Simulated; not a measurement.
Computed with an electronic-structure code on PBE0-D4/def2-TZVP structures; ΔE is electronic, products minus reactants. CCSD(T)/CBS is the MP2 limit (def2-TZVPP, def2-QZVPP) plus CCSD(T) − MP2 in def2-TZVPP, frozen cores. This one scheme is used for every species. DFT in def2-TZVPP. One conformer a species, not always the lowest.

Reaction (substitution at a C–C bond): `C=CC=N` + `OCc1ccccc1` → `C=COCc1ccccc1` + `C=N`

`C=CC=N`:

```xyz
9

C     1.039    0.812   -0.063
C     0.530   -0.401   -0.250
C    -0.811   -0.810    0.199
N    -1.844   -0.086    0.315
H     2.033    1.068   -0.408
H     0.486    1.585    0.461
H     1.131   -1.171   -0.726
H    -0.919   -1.869    0.456
H    -1.644    0.872    0.016
```

`OCc1ccccc1`:

```xyz
16

O     1.952   -2.082   -0.349
C     0.672   -1.933    0.223
C     0.120   -0.537    0.118
C     0.959    0.566    0.245
C     0.447    1.851    0.170
C    -0.912    2.052   -0.027
C    -1.755    0.958   -0.155
C    -1.238   -0.328   -0.087
H     1.904   -1.789   -1.264
H    -0.046   -2.641   -0.213
H     0.792   -2.208    1.275
H     2.021    0.406    0.397
H     1.111    2.703    0.269
H    -1.312    3.057   -0.085
H    -2.817    1.106   -0.317
H    -1.899   -1.182   -0.199
```

`C=COCc1ccccc1`:

Z-matrix (Å, degrees):
```
C
C 1 1.495
O 1 1.422 2 108.9
H 1 1.097 2 110.4 3 120.2
H 1 1.097 2 110.4 3 -120.2
C 2 1.390 1 120.4 3 -89.5
C 2 1.390 1 120.4 3 89.2
C 3 1.350 1 114.9 2 -179.9
C 6 1.386 2 120.5 1 178.7
H 6 1.085 2 119.4 1 -1.2
C 7 1.386 2 120.6 1 -178.7
H 7 1.085 2 119.4 1 1.2
C 8 1.326 3 122.7 1 -179.9
H 8 1.089 3 115.5 1 0.1
C 9 1.387 6 120.0 2 0.0
H 9 1.084 6 119.9 2 179.9
H 11 1.084 7 119.9 2 -179.9
H 13 1.081 8 119.6 3 -180.0
H 13 1.083 8 121.5 3 0.0
H 15 1.084 9 120.1 6 179.8
```

`C=N`:

```xyz
5

C    -0.365    0.042    0.131
N     0.618    0.391   -0.576
H    -0.378   -0.825    0.802
H    -1.282    0.633    0.087
H     1.407   -0.242   -0.443
```

```
        species  r2SCAN energy (Eh)
       `C=CC=N`          -171.99157
   `OCc1ccccc1`          -346.71097
`C=COCc1ccccc1`          -424.07735
          `C=N`           -94.60833
```

Question: Work out ΔE.

Answer: ΔE = (-424.07735) + (-94.60833) − (-171.99157) − (-346.71097) = 0.01686 Eh = +44.3 kJ/mol. CCSD(T)/CBS gives +46.7 kJ/mol.

Largest T1 diagnostic among the species: 0.012.

In def2-TZVPP, CCSD(T) changes the Hartree–Fock value by +5.8 kJ/mol (the triples alone add +0.4 kJ/mol) and MP2 changes it by +9.8 kJ/mol.

Wall-clock times of runs on species here (5 to 20 atoms): PBE0-D4/def2-TZVPP single point (4 runs), 0.8 to 7.5 s each on 2 to 6 threads, plus one NVIDIA H100 GPU for 2 of the runs; CCSD(T)/def2-QZVPP single point, 21 s on 2 threads; CCSD(T)/def2-TZVPP single point (4 runs), 2.5 to 67 s each on 2 to 6 threads, plus one NVIDIA H100 GPU for 2 of the runs; PBE0-D4/def2-TZVP vibrational analysis (3 runs), 11 s to 9 min each on 2 threads, plus one NVIDIA H100 GPU for one of the runs. They ran on AMD EPYC 7R13 or Arm Neoverse V1 (where recorded). Some hosts and some GPUs were shared, and the program was a development build.
